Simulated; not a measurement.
Consider the formal exchange of groups at the Si–O bond: `CO[SiH2]OC` + SiH₄ → `CO[SiH2][SiH3]` + CH₃OH.

Isolated molecules relaxed with PBE0-D4/def2-TZVP; ΔE leaves out vibrations. CBS: MP2 limit from def2 TZ/QZ plus the TZ coupled-cluster correction, frozen cores. This one scheme is used for every species. Functionals use def2-TZVPP. B3LYP here is the variant with VWN-RPA as its local correlation; programs differ in this. HSE06 is defined as in plane-wave codes. One conformer a species, not always the lowest.

`CO[SiH2]OC`:

```xyz
13

C    -0.133   -0.029   -2.133
O     0.390    0.771   -1.097
Si   -0.399    1.057    0.308
O    -0.577   -0.276    1.241
C     0.503   -0.951    1.847
H    -1.183    0.209   -2.338
H     0.448    0.157   -3.038
H    -0.062   -1.093   -1.884
H     0.437    2.066    1.002
H    -1.786    1.507    0.041
H     0.105   -1.621    2.610
H     1.199   -0.252    2.326
H     1.059   -1.545    1.114
```

SiH₄:

Cartesian coordinates in Å:
```
Si 0.000 0.000 0.000
H -1.280 -0.748 0.076
H 1.131 -0.960 -0.059
H 0.143 0.860 1.202
H 0.006 0.848 -1.219
```

`CO[SiH2][SiH3]`:

Cartesian coordinates in Å:
```
C -1.918 -1.115 -0.572
O -0.761 -0.709 0.123
Si 0.216 0.498 -0.425
Si 1.954 0.728 1.120
H -2.389 -1.923 -0.011
H -1.672 -1.484 -1.575
H -2.636 -0.293 -0.669
H 0.741 0.167 -1.785
H -0.555 1.771 -0.566
H 2.870 1.811 0.667
H 2.729 -0.536 1.230
H 1.420 1.086 2.461
```

CH₃OH:

Z-matrix (Å, degrees):
```
C
O 1 1.409
H 1 1.097 2 112.4
H 1 1.090 2 107.0 3 -118.5
H 1 1.097 2 112.4 3 123.0
H 2 0.959 1 108.5 3 -61.6
```

(1) Is it downhill or uphill in electronic energy at CCSD(T)/CBS, and by how much? (Best estimate.)

(2) What do these levels give: revPBE-D4, r2SCAN-D4, B97M-V, r2SCANh-D4, BHLYP-D4, B3LYP, r2SCAN0, HSE06, BHLYP, HF/def2-SVP, CCSD/def2-TZVPP, MP2/CBS(def2)? (Estimate.)

(3) What do rigid-rotor, harmonic-oscillator terms from PBE0-D4/def2-TZVP frequencies (298.15 K, 1 bar) make of the CCSD(T)/CBS value? (An estimate is asked.)

Largest T1 diagnostic among the species: 0.012.

Answers

(1) Computed: Uphill: ΔE = +28.6 kcal/mol.

(2) The program gave: revPBE-D4 23.6, r2SCAN-D4 27.7, B97M-V 27.6, r2SCANh-D4 27.9, BHLYP-D4 30.5, B3LYP 28.4, r2SCAN0 28.0, HSE06 24.5, BHLYP 30.6, HF/def2-SVP 30.6, CCSD/def2-TZVPP 29.4, MP2/CBS(def2) 30.4 kcal/mol.

(3) Computed: ΔZPE = +1.1 kcal/mol, ΔH = +29.8 kcal/mol, ΔS = 30 J/(mol·K), ΔG = +27.7 kcal/mol.

Leaving LDA and LC-ωPBE aside and taking each functional with its dispersion term where it has one, the values, not all of them listed here, spread over 7.1 kcal/mol, from PBE-D4 to BHLYP-D4. LDA lies +2.0 kcal/mol from PBE without D4. From PBE to PBE0 (25 % exact exchange), in def2-TZVPP and without D4, ΔE moves by +1.4 kcal/mol. In def2-TZVPP, CCSD(T) changes the Hartree–Fock value by −3.8 kcal/mol (the triples alone add −0.4 kcal/mol) and MP2 changes it by −2.0 kcal/mol.

Wall-clock times of runs on species here (5 to 13 atoms): revPBE-D4/def2-TZVPP single point (4 runs), 1 to 2.4 s each; PBE0-D4/def2-TZVPP single point (4 runs), 0.45 to 3.6 s each; BHLYP-D4/def2-TZVPP single point (4 runs), 0.5 to 4 s each; r2SCAN-D4/def2-TZVPP single point (4 runs), 1.2 to 4.9 s each; PBE0-D4/def2-TZVP relaxation (4 runs), 2 to 53 s each; PBE0-D4/def2-TZVP vibrational analysis (4 runs), 9 s to 3.4 min each. They ran on 2 to 4 threads of Intel Xeon Platinum 8259CL (where recorded). Some hosts were shared, so the times are rough. The program was a development build.
